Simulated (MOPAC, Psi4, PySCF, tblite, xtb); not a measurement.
Dimer BCl3 ··· F2 (SMILES ClB(Cl)Cl and FF), singlet at R = 3.39 Å between the centres of mass, closest contact 3.33 Å (lowest of the rigid-body minima from ten starts at GFN2-xTB). Geometry in Å and degrees:

```
B
Cl 1 1.7452
Cl 1 1.7452 2 120.00
Cl 1 1.7452 2 119.99 3 -179.97
F 1 3.3326 2 91.32 4 89.96
F 5 1.3965 1 89.08 2 179.71
```

Methods: GFN2-xTB (tblite); SAPT0/jun-cc-pVDZ, frozen core (Psi4); B3LYP/def2-TZVP, counterpoise-corrected (Psi4); B3LYP-D3(BJ)/def2-TZVP, counterpoise-corrected (Psi4); PBE/def2-TZVP, counterpoise-corrected (Psi4); PBE-D3(BJ)/def2-TZVP, counterpoise-corrected (Psi4); HF/aug-cc-pVDZ, counterpoise-corrected (Psi4); MP2/aug-cc-pVDZ = DF-MP2/aug-cc-pVDZ, frozen core, counterpoise-corrected (Psi4); SCS-MP2/aug-cc-pVDZ = DF-SCS-MP2/aug-cc-pVDZ, frozen core, counterpoise-corrected (Psi4 1.11); AM1, restricted, heats of formation (MOPAC); PM6, restricted, heats of formation (MOPAC); GFN1-xTB (xtb); RKS-B3LYP/6-31G* = restricted B3LYP/6-31G*, spherical d, no counterpoise correction (PySCF); RHF/6-31G* = restricted Hartree-Fock/6-31G*, spherical d, no counterpoise correction (PySCF); RKS-B3LYP/6-311+G** = restricted B3LYP/6-311+G**, spherical d, no counterpoise correction in PySCF 2.14.0; RMP2/3-21G = restricted MP2 (frozen core)/3-21G, no counterpoise correction (PySCF).

Problem. What interaction energy does each level give?

Solution. 
```json
[
 {"method": "RMP2/3-21G", "E_int / kJ/mol": "-10.43"},
 {"method": "RKS-B3LYP/6-31G*", "E_int / kJ/mol": "-4.48"},
 {"method": "PBE-D3(BJ)/def2-TZVP", "E_int / kJ/mol": "-3.64"},
 {"method": "MP2/aug-cc-pVDZ", "E_int / kJ/mol": "-3.38"},
 {"method": "GFN2-xTB", "E_int / kJ/mol": "-3.15"},
 {"method": "B3LYP-D3(BJ)/def2-TZVP", "E_int / kJ/mol": "-2.78"},
 {"method": "SCS-MP2/aug-cc-pVDZ", "E_int / kJ/mol": "-2.08"},
 {"method": "GFN1-xTB", "E_int / kJ/mol": "-1.71"},
 {"method": "RHF/6-31G*", "E_int / kJ/mol": "-1.23"},
 {"method": "SAPT0/jun-cc-pVDZ", "E_int / kJ/mol": "-0.88"},
 {"method": "RKS-B3LYP/6-311+G**", "E_int / kJ/mol": "-0.66"},
 {"method": "PBE/def2-TZVP", "E_int / kJ/mol": "-0.66"},
 {"method": "PM6", "E_int / kJ/mol": "-0.22"},
 {"method": "HF/aug-cc-pVDZ", "E_int / kJ/mol": "1.92"},
 {"method": "B3LYP/def2-TZVP", "E_int / kJ/mol": "1.94"},
 {"method": "AM1", "E_int / kJ/mol": "4.20"}
]
```
